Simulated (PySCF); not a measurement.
This PySCF input asks for the NMR shieldings of SMILES CC[CH2][GeH]([NH2])[NH2], C₃H₁₂GeN₂; the geometry comes from GFN2-xTB.

```python
import basis_set_exchange as bse
import numpy as np
from pyscf import gto, dft
from pyscf.prop import nmr

atoms = """
C    -2.811941    0.013454    0.588995
C    -1.512659   -0.172006   -0.185462
C    -0.312900    0.372786    0.577628
Ge    1.408578    0.149019   -0.407987
N     2.150117   -1.512947   -0.431519
N     2.670933    1.117220    0.479927
H    -2.991442    1.068765    0.783854
H    -2.763867   -0.505531    1.544134
H    -3.655357   -0.379870    0.025579
H    -1.589205    0.338902   -1.148707
H    -1.362487   -1.235640   -0.392219
H    -0.225005   -0.132704    1.541495
H    -0.470061    1.429427    0.793205
H     1.245054    0.486375   -1.886369
H     1.605419   -2.242066   -0.868413
H     2.455619   -1.849439    0.471477
H     3.621088    0.944904    0.184242
H     2.529357    2.115668    0.524202
"""
names = dict.fromkeys(["C", "Ge", "N", "H"], "pcSseg-1")
basis = {el: gto.basis.parse(bse.get_basis(n, elements=[el], fmt="nwchem")) for el, n in names.items()}
mol = gto.M(atom=atoms, basis=basis, charge=0, verbose=0)
mf = dft.RKS(mol, xc="PBE0")
mf.grids.level = 2
mf.grids.alignment = dft.numint.BLKSIZE   # the property module wants whole blocks of grid points
mf.conv_tol = 1e-9
mf.kernel()

calc = nmr.RKS(mf)   # GIAO
C = mf.mo_coeff
Co = C[:, mf.mo_occ > 0]
resp = mf.gen_response(singlet=True, hermi=2)
def vind(x):   # induced exchange potential for any number of trial vectors
    d = np.einsum("pi,xij,qj->xpq", C, 2 * x.reshape(-1, C.shape[1], Co.shape[1]), Co, optimize=True)
    return np.einsum("xpq,pi,qj->xij", resp(d - d.transpose(0, 2, 1)), C, Co, optimize=True).ravel()
mo1, _ = nmr.rhf.solve_mo1(calc, with_cphf=vind)
sigma = calc.kernel(mo1)
for i, s in enumerate(sigma):   # ppm
    w = np.linalg.eigvalsh((s + s.T) / 2)
    print("%2d %-2s iso %8.1f  s11 %8.1f  s22 %8.1f  s33 %8.1f" % (i, mol.atom_pure_symbol(i), w.mean(), *w))
```

Question: What does it print?

Answer: 
```
 0 C  iso    166.0  s11    152.0  s22    158.1  s33    188.0
 1 C  iso    165.4  s11    158.8  s22    164.8  s33    172.6
 2 C  iso    159.5  s11    142.0  s22    156.0  s33    180.4
 3 Ge iso   1295.8  s11   1222.5  s22   1300.9  s33   1363.9
 4 N  iso    259.5  s11    220.4  s22    269.8  s33    288.4
 5 N  iso    258.9  s11    213.0  s22    268.6  s33    295.3
 6 H  iso     30.8  s11     26.7  s22     29.0  s33     36.6
 7 H  iso     30.8  s11     26.6  s22     29.1  s33     36.5
 8 H  iso     30.3  s11     25.5  s22     27.4  s33     38.1
 9 H  iso     30.4  s11     24.4  s22     31.1  s33     35.6
10 H  iso     30.4  s11     24.3  s22     31.8  s33     35.2
11 H  iso     31.0  s11     26.5  s22     31.2  s33     35.3
12 H  iso     30.9  s11     25.7  s22     31.6  s33     35.4
13 H  iso     26.4  s11     20.1  s22     21.1  s33     37.8
14 H  iso     31.7  s11     23.4  s22     27.5  s33     44.2
15 H  iso     32.0  s11     24.3  s22     27.6  s33     44.1
16 H  iso     31.8  s11     23.2  s22     27.7  s33     44.6
17 H  iso     32.0  s11     23.4  s22     28.0  s33     44.7
```

These numbers come from an equivalent density-fitted implementation of the same equations, which agrees with the script to about 0.01 ppm for H and up to a few tenths of a ppm for heavy atoms, so last digits may differ.

Relativistic effects, spin–orbit coupling among them, are left out; they matter for Ge and for the light atoms bonded to it.

Size and cost of the density-fitted run: 186 basis functions, 68 s wall time on 1 thread of an Arm Neoverse N1, shared host; peak memory 0.89 GiB.
